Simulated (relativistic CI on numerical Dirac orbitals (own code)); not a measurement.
# Inner-shell lines of Sn XIX

Computed by Dirac-Coulomb-Breit CI, KLI orbitals optimised for each configuration, model QED (radiative potential, 1s self-energy scaled to tabulated hydrogen-like ionisation energies), valence Slater integrals scaled by 0.85 (own radial code, finite nucleus).

Configuration list (outside the closed core [Ar]): 3d10 4s2 4p2, 3d9 4s2 4p3, 3d9 4s2 4p2 4f, 3d9 4s2 4p2 5p, 3d9 4s 4p4, 3d10 4s 4p3. Levels of other configurations are missing.

The table holds the strongest lines. The upper levels have an inner-shell vacancy. Auger decay, open to those above the ionisation limit, is not computed, and radiative decays to configurations outside the model are missing too. Absolute energies can be off by a few tenths of a per cent, so close lines can change order. LS names give the leading component, which can be well under half, for lower levels too. Brackets number the levels in order of energy.

| λ (Å) | Upper | Lower | A (s⁻¹) | gA (s⁻¹) |
| --- | --- | --- | --- | --- |
| 19.4685 | 3d9 4s2 4p2 4f 3P°_2 [320] | 3d10 4s2 4p2 1D_2 [3] | 2.06e+12 | 1.03e+13 |
| 19.4345 | 3d9 4s2 4p2 4f 3P°_1 [315] | 3d10 4s2 4p2 3P_1 [2] | 6.82e+12 | 2.05e+13 |
| 19.4272 | 3d9 4s2 4p2 4f 3D°_1 [226] | 3d10 4s2 4p2 3P_0 [1] | 2.34e+13 | 7.01e+13 |
| 19.41 | 3d9 4s2 4p2 4f 3D°_3 [334] | 3d10 4s2 4p2 1D_2 [3] | 1.46e+13 | 1.02e+14 |
| 19.4064 | 3d9 4s2 4p2 4f 3P°_2 [320] | 3d10 4s2 4p2 3P_1 [2] | 5.54e+12 | 2.77e+13 |
| 19.4058 | 3d9 4s2 4p2 4f 3G°_3 [335] | 3d10 4s2 4p2 1D_2 [3] | 7.06e+12 | 4.94e+13 |
| 19.4007 | 3d9 4s2 4p2 4f 3P°_2 [337] | 3d10 4s2 4p2 1D_2 [3] | 2.25e+13 | 1.13e+14 |
| 19.4 | 3d9 4s2 4p2 4f 3D°_1 [322] | 3d10 4s2 4p2 3P_1 [2] | 1.77e+13 | 5.32e+13 |
| 19.3904 | 3d9 4s2 4p2 4f 3D°_2 [325] | 3d10 4s2 4p2 3P_1 [2] | 1.38e+13 | 6.88e+13 |
| 19.3902 | 3d9 4s2 4p2 4f 1P°_1 [340] | 3d10 4s2 4p2 1D_2 [3] | 2.20e+13 | 6.60e+13 |
| 19.3888 | 3d9 4s2 4p2 4f 3D°_3 [341] | 3d10 4s2 4p2 1D_2 [3] | 2.56e+12 | 1.79e+13 |
| 19.3853 | 3d9 4s2 4p2 4f 3D°_3 [383] | 3d10 4s2 4p2 3P_2 [4] | 2.25e+13 | 1.57e+14 |
| 19.3811 | 3d9 4s2 4p2 4f 3D°_2 [327] | 3d10 4s2 4p2 3P_1 [2] | 2.67e+12 | 1.34e+13 |
| 19.3803 | 3d9 4s2 4p2 4f 3P°_0 [328] | 3d10 4s2 4p2 3P_1 [2] | 2.11e+13 | 2.11e+13 |
| 19.3765 | 3d9 4s2 4p2 4f 3D°_3 [347] | 3d10 4s2 4p2 1D_2 [3] | 1.39e+12 | 9.72e+12 |
| 19.3756 | 3d9 4s2 4p2 4f 1P°_1 [387] | 3d10 4s2 4p2 1S_0 [5] | 2.72e+13 | 8.15e+13 |
| 19.3733 | 3d9 4s2 4p2 4f 1P°_1 [384] | 3d10 4s2 4p2 3P_2 [4] | 2.93e+13 | 8.79e+13 |
| 19.3724 | 3d9 4s2 4p2 4f 1D°_2 [385] | 3d10 4s2 4p2 3P_2 [4] | 2.51e+13 | 1.25e+14 |
| 19.3631 | 3d9 4s2 4p2 4f 3G°_3 [386] | 3d10 4s2 4p2 3P_2 [4] | 3.42e+12 | 2.40e+13 |
| 19.3494 | 3d9 4s2 4p2 4f 3D°_1 [352] | 3d10 4s2 4p2 1D_2 [3] | 3.52e+12 | 1.06e+13 |

Time and hardware: the calculation behind this took 1.8 s (wall time) on one thread (processor not recorded).
